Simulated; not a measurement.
Values are calculated unless marked as measured or tabulated.
Problem. All-electron atom: the berkelium ion Bk2+ in [Hg] 5f9 6p4 6d2 (not the ground configuration). Code: a radial shooting solver on a logarithmic mesh with Libxc functionals. Model: Dirac Kohn-Sham, RPBE, spin-unpolarised, spherical densities, finite nucleus; open shells fill j = l - 1/2 first; Fermi nuclear charge, rms radius 5.82 fm (estimated from 0.836 A^(1/3) + 0.57 fm).

Spin-orbit splittings of the eigenvalues, e(l+1/2) - e(l-1/2), with zeta = 2 splitting/(2l+1) and mean radii in bohr:

shell  occ.  splitting (eV)  zeta (eV)  <r> j=l-1/2  <r> j=l+1/2
2p        6            4996       3331      0.04177      0.05270
3p        6            1167      778.0       0.1271       0.1467
3d       10           229.4      91.74       0.1260       0.1317
4p        6               ?          ?       0.2909       0.3287
4d       10           56.34      22.54       0.3234       0.3344
4f       14           15.33      4.379       0.3190       0.3243
5p        6           78.35      52.23       0.6223       0.7026
5d       10           11.65      4.662       0.7747       0.8025
5f        9           1.511     0.4318        1.176        1.213
6p        4           12.63      8.418        1.471        1.715
6d        2          0.8732     0.3493        2.491        2.614
7p        0           1.599      1.066        3.889        4.389

Estimate the 4p splitting.

Solution. 312.3 eV (zeta = 208.2 eV).

Run time: the run behind this needed 0.21 s of wall time on one thread (processor not recorded).
